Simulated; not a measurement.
Task: Charge is removed step by step from the 6s down level of neutral francium, starting from [Xe] 4f14 5d10 6s(up 1, down 1) 6p6 7s1. All-electron calculation, scalar-relativistic Kohn-Sham, PBEsol, spin-polarised, spherical densities, point nucleus; open shells are filled with parallel spins first (spin-orbit coupling, left out, can overturn this in heavy ions). Program: a radial shooting solver on a logarithmic mesh with Libxc functionals. At the starting occupation the eigenvalue is -28.457 eV. Estimate the energy to remove one whole electron from this level, the eigenvalue at the end, and how far E(n) bends from a straight line.

Result: Delta-SCF 33.120 eV; final eigenvalue -38.008 eV; the deviation from the straight line is -1.196 eV at 0.5 electron removed, the largest on the grid computed. Slater's transition state (half an electron removed) gives 33.084 eV. Integrating minus the eigenvalue over the occupation (Janak's theorem) gives 33.133 eV. In this scalar-relativistic scheme the density is built from large components alone, so the theorem holds only approximately. The mean slope of the eigenvalue, de/dn, is 9.55 eV per electron.

Run times: 11 timed runs behind this took 0.36 to 0.37 s of wall time each (median 0.36 s), on one thread (processor not recorded).
